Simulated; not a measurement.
Basis sets compared for ZnMe(iPr) (C4H10Zn). Charge 0, multiplicity 1. Geometry PBE-D4/def2-SVP. The program on 4 threads of AMD EPYC 7B13 on a shared host; times are rough, and most runs start from earlier orbitals.

```xyz
15

C    -2.8592    1.0954   -0.2738
C     0.6148   -0.6411    0.3013
C     1.5552    0.2341    1.1421
C     1.2669   -1.0616   -1.0235
Zn   -1.1309    0.2324    0.0114
H    -3.5195    0.4744   -0.9151
H    -2.7419    2.0816   -0.7701
H    -3.3891    1.2651    0.6871
H     0.3906   -1.5653    0.8841
H     1.1246    0.4957    2.1316
H     1.8031    1.1901    0.6311
H     2.5276   -0.2776    1.3364
H     2.2360   -1.5884   -0.8547
H     0.6256   -1.7473   -1.6166
H     1.4963   -0.1874   -1.6713
```

Another isomer (singlet) lies 0.11 eV lower at PBE0-D4/def2-TZVP; other spin states weren't run for this one.

Binding counts from free atoms (C triplet, Zn singlet, H doublet) in the same basis, without a counterpoise term.

| level | functions | energy (Eh) | HOMO (eV) | LUMO (eV) | binding per atom (eV) | wall time |
| --- | --- | --- | --- | --- | --- | --- |
| PBE-D4/def2-SVP | 137 | -1936.9565 | -5.28 | -0.31 | 3.83 | 1.4 s |
| PBE0-D4/def2-SVP | 137 | -1937.0172 | -6.41 | 0.40 | 3.79 | 1.8 s |

Task: Estimate the rows for PBE-D4/def2-TZVP (with forces), PBE0-D4/def2-TZVP.

Result: 
```csv
level,functions,energy (Eh),HOMO (eV),LUMO (eV),binding per atom (eV),wall time
PBE-D4/def2-TZVP (with forces),232,-1937.3931,-5.43,-0.72,3.78,2.4 s
PBE0-D4/def2-TZVP,232,-1937.4387,-6.50,0.01,3.74,3.8 s
```
